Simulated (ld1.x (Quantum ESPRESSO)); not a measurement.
Results of a calculation; reference values are marked as such.
## Hardness and transferability of assorted potentials

Generated with ld1.x 7.5 (TM, RRKJ, ultrasoft, PAW), atompaw 4.2 or ONCVPSP 4.0.1. The cutoff is in Ry: for ld1.x and atompaw files where the sum of valence levels is converged to 10 mRy in a Bessel basis, for ONCV files where the hardest occupied wave has 1 mHa per electron of residual kinetic energy. The error is the largest all-electron minus pseudo excitation energy over each file’s own four to seven test configurations (ionisations up to +4, promotions, holes and added fractions of an electron), all of which were solved. The labels leave out finer settings (local radius, basis sizes, second energies), which also bear on the numbers. Spin-polarised tests are not counted. The rows are a selection from randomly drawn settings: files with unsolved tests, undetermined cutoffs or missed reference levels are left out.

A true bound ghost makes a file unfit for plane-wave use even where its test errors are small: the radial tests pick states by their node count and pass the ghost by.

```tsv
element	potential	cutoff (Ry)	largest error (meV)	bound ghosts
K	TM, LDA (PZ), fully relativistic, rc 2.65/4.20/4.20 (spd), local p, core correction yes, reference 3d0 4s0 4p1	6	+12	none
Cd	RRKJ, LDA (PZ), scalar-relativistic, rc 2.00/2.30/1.40 (spd), local smoothed, core correction yes, reference 4d10 5s1.5 5p0	70	-148	s
Os	PAW, PBE, scalar-relativistic, rc 2.30/3.15/2.45 (spd), local smoothed, core correction yes, reference 5d6 6s0 6p0	18	-95	s
Ra	TM, PBEsol, scalar-relativistic, rc 3.50/4.20/3.70 (spd), local smoothed, core correction yes, reference 6d0 7s2 7p0	6	-82	s, p
```

Problem. Fill in the row for Ga: TM, LDA (PZ), scalar-relativistic, rc 1.35/1.75/0.95 (spd), local d, core correction yes, reference 3d10 4s2 4p1.

Solution. cutoff 260 Ry, largest error -239 meV, bound ghosts: s, p.

Problem. Fill in the row for B: TM, PBE, scalar-relativistic, rc 1.60/1.95/1.65 (spd), local smoothed, core correction yes, reference 2s2 2p1.

Solution. cutoff 21 Ry, largest error +88 meV, bound ghosts: none.

Problem. Fill in the row for N: TM, PBEsol, non-relativistic, rc 1.15/1.80 (sp), local s, core correction no, reference 2s2 2p3.

Solution. cutoff 45 Ry, largest error +1831 meV, bound ghosts: none.

Timing: 7 timed runs behind this took 0.69 to 2.9 s of wall time each (median 1.4 s), on one thread (processor not recorded).
